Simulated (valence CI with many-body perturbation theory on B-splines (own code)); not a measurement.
# E1 transitions of Bk XCIII

Level of theory: configuration interaction combined with many-body perturbation theory (CI+MBPT): three valence electrons over a frozen Dirac-Fock core [He], radial functions for each j: 11 s, 11 p, 9 d, 7 f, 5 g, 2 h, 1 i, with the one-electron correlation potential Σ1, the two-electron term Σ2, the three-electron term Σ3, Breit, model QED; selected CI, second order for the rest (own B-spline code, finite nucleus).

The last digits are not significant, and no measured levels were compared; by estimate large intervals hold to a few tenths of a per cent, small ones and those within an open d or f shell to about a per cent.

Lines 101 to 150 of 238 in falling wavelength, among levels below 28916 eV, chosen from the strongest by gf and those to the six lowest levels. Wavelengths and rates use the calculated energies. Electric multipoles are in the length gauge, E1 and E2 with the static RPA response of the core. Weak lines are less certain than strong ones. Lines between different terms over intervals too small for the method are left out, as are lines whose strength nearly cancels. The highest levels of a list are the least certain.

Levels are named by their leading jj configuration (3d3/2^4 stands for four electrons in 3d with j = 3/2), which in mixed levels can hold well under half, so a name can repeat and another be missing. Letters in brackets count levels of one name in rising energy.

```tsv
λ vac (Å)	Upper	Lower	A (s⁻¹)	S (a.u.)
2.043	(2s 2p1/2 4d3/2) J=5/2	(2s 2p1/2 3p3/2) J=5/2	8.45e+13	2.14e-03
2.014	(2s 2p3/2 3d5/2) J=5/2 [b]	(2s^2 3d3/2) J=3/2	2.07e+14	5.00e-03
2.007	(2s^2 4f5/2) J=5/2	(2s^2 3d3/2) J=3/2	8.78e+14	2.10e-02
1.988	(2s^2 4d5/2) J=5/2	(2s^2 3p3/2) J=3/2	5.17e+14	1.20e-02
1.748	(2s 2p1/2 4p1/2) J=3/2	(2s 2p1/2 3s) J=3/2	1.79e+14	1.89e-03
1.633	(2s 2p1/2 4d3/2) J=3/2 [b]	(2s 2p1/2 3p1/2) J=1/2 [b]	2.01e+14	1.73e-03
1.621	(2s^2 4d3/2) J=3/2	(2s^2 3p1/2) J=1/2	3.60e+14	3.03e-03
1.619	(2s 2p1/2 4d3/2) J=3/2 [a]	(2s 2p1/2 3p1/2) J=1/2 [a]	3.43e+14	2.87e-03
1.618	(2s 2p1/2 4d3/2) J=5/2	(2s 2p1/2 3p1/2) J=3/2	3.67e+14	4.60e-03
0.8137	(2s 2p1/2 3s) J=3/2	(2s 2p1/2 2p3/2) J=3/2 [b]	1.57e+14	1.67e-04
0.8108	(2s 2p1/2 3s) J=1/2 [b]	(2s 2p1/2 2p3/2) J=3/2 [b]	5.78e+14	3.04e-04
0.8076	(2s 2p1/2 3s) J=3/2	(2s 2p1/2 2p3/2) J=5/2	7.66e+14	7.96e-04
0.8071	(2s 2p1/2 3s) J=1/2 [a]	(2s 2p1/2 2p3/2) J=3/2 [a]	8.85e+14	4.59e-04
0.8062	(2s^2 3s) J=1/2	(2s^2 2p3/2) J=3/2	1.01e+15	5.20e-04
0.8053	(2s 2p1/2 3s) J=3/2	(2s 2p1/2 2p3/2) J=3/2 [a]	6.29e+13	6.49e-05
0.7303	(2s 2p1/2 3d3/2) J=3/2 [a]	(2s 2p1/2 2p3/2) J=3/2 [b]	3.53e+14	2.72e-04
0.7287	(2s 2p1/2 3d3/2) J=5/2	(2s 2p1/2 2p3/2) J=3/2 [b]	6.31e+13	7.23e-05
0.7278	(2s 2p1/2 3d3/2) J=3/2 [b]	(2s 2p1/2 2p3/2) J=3/2 [b]	1.67e+14	1.27e-04
0.7276	(2s 2p1/2 3d3/2) J=1/2	(2s 2p1/2 2p3/2) J=3/2 [b]	2.45e+14	9.32e-05
0.7238	(2s 2p1/2 3d3/2) J=5/2	(2s 2p1/2 2p3/2) J=5/2	7.33e+14	8.23e-04
0.7236	(2s 2p1/2 3d3/2) J=3/2 [a]	(2s 2p1/2 2p3/2) J=3/2 [a]	4.10e+14	3.07e-04
0.7229	(2s 2p1/2 3d3/2) J=3/2 [b]	(2s 2p1/2 2p3/2) J=5/2	1.81e+14	1.35e-04
0.7222	(2s^2 3d3/2) J=3/2	(2s^2 2p3/2) J=3/2	8.27e+14	6.15e-04
0.7220	(2s 2p1/2 3d3/2) J=5/2	(2s 2p1/2 2p3/2) J=3/2 [a]	4.47e+13	4.98e-05
0.7211	(2s 2p1/2 3d3/2) J=3/2 [b]	(2s 2p1/2 2p3/2) J=3/2 [a]	3.48e+14	2.58e-04
0.7143	(2s 2p1/2 3d5/2) J=5/2 [a]	(2s 2p1/2 2p3/2) J=3/2 [b]	5.03e+14	5.43e-04
0.7127	(2s 2p1/2 3d5/2) J=3/2	(2s 2p1/2 2p3/2) J=1/2	2.15e+15	1.53e-03
0.7127	(2s 2p1/2 3d5/2) J=3/2	(2s 2p1/2 2p3/2) J=3/2 [b]	4.95e+14	3.54e-04
0.7126	(2s 2p3/2 3d5/2) J=3/2 [a]	(2s 2p3/2^2) J=3/2	1.48e+15	1.06e-03
0.7126	(2s 2p3/2 3d5/2) J=3/2 [a]	(2s 2p3/2^2) J=1/2	1.44e+15	1.03e-03
0.7122	(2p1/2^2 3d5/2) J=5/2	(2p1/2^2 2p3/2) J=3/2	4.78e+15	5.11e-03
0.7122	(2s 2p1/2 3d5/2) J=5/2 [b]	(2s 2p1/2 2p3/2) J=3/2 [b]	3.76e+15	4.03e-03
0.7120	(2s 2p3/2 3d5/2) J=1/2	(2s 2p3/2^2) J=1/2	3.21e+15	1.14e-03
0.7116	(2s 2p1/2 3p3/2) J=5/2	(2s^2 2p3/2) J=3/2	5.13e+13	5.48e-05
0.7111	(2p1/2^2 3p3/2) J=3/2	(2s 2p1/2 2p3/2) J=1/2	1.52e+15	1.08e-03
0.7110	(2p1/2^2 3p3/2) J=3/2	(2s 2p1/2 2p3/2) J=3/2 [b]	3.50e+14	2.48e-04
0.7096	(2s 2p1/2 3d5/2) J=5/2 [a]	(2s 2p1/2 2p3/2) J=5/2	5.69e+13	6.02e-05
0.7082	(2s 2p3/2 3d5/2) J=5/2 [b]	(2s 2p3/2^2) J=3/2	5.51e+15	5.79e-03
0.7081	(2s 2p1/2 3d5/2) J=7/2	(2s 2p1/2 2p3/2) J=5/2	4.85e+15	6.79e-03
0.7078	(2s 2p3/2 3d5/2) J=3/2 [b]	(2s 2p3/2^2) J=3/2	1.45e+15	1.02e-03
0.7078	(2s 2p1/2 3d5/2) J=5/2 [a]	(2s 2p1/2 2p3/2) J=3/2 [a]	4.32e+15	4.54e-03
0.7078	(2s 2p3/2 3d5/2) J=3/2 [b]	(2s 2p3/2^2) J=1/2	3.25e+15	2.28e-03
0.7075	(2s 2p1/2 3d5/2) J=5/2 [b]	(2s 2p1/2 2p3/2) J=5/2	6.89e+14	7.23e-04
0.7073	(2s^2 4f5/2) J=5/2	(2s 2p3/2^2) J=3/2	1.42e+15	1.48e-03
0.7072	(2s 2p3/2 3d5/2) J=5/2 [a]	(2s 2p3/2^2) J=5/2	3.00e+15	3.14e-03
0.7068	(2s^2 3d5/2) J=5/2	(2s^2 2p3/2) J=3/2	4.86e+15	5.08e-03
0.7067	(2s 2p3/2 3d5/2) J=7/2 [a]	(2s 2p3/2^2) J=5/2	6.29e+15	8.77e-03
0.7063	(2s 2p1/2 3d5/2) J=3/2	(2s 2p1/2 2p3/2) J=3/2 [a]	1.62e+14	1.13e-04
0.7058	(2s 2p1/2 3d5/2) J=5/2 [b]	(2s 2p1/2 2p3/2) J=3/2 [a]	3.59e+14	3.74e-04
0.7047	(2p1/2^2 3p3/2) J=3/2	(2s 2p1/2 2p3/2) J=3/2 [a]	1.27e+14	8.80e-05
```

The run behind this took 1.9 min on one thread of Arm Neoverse V2. The host was shared with other jobs, which can slow a run.
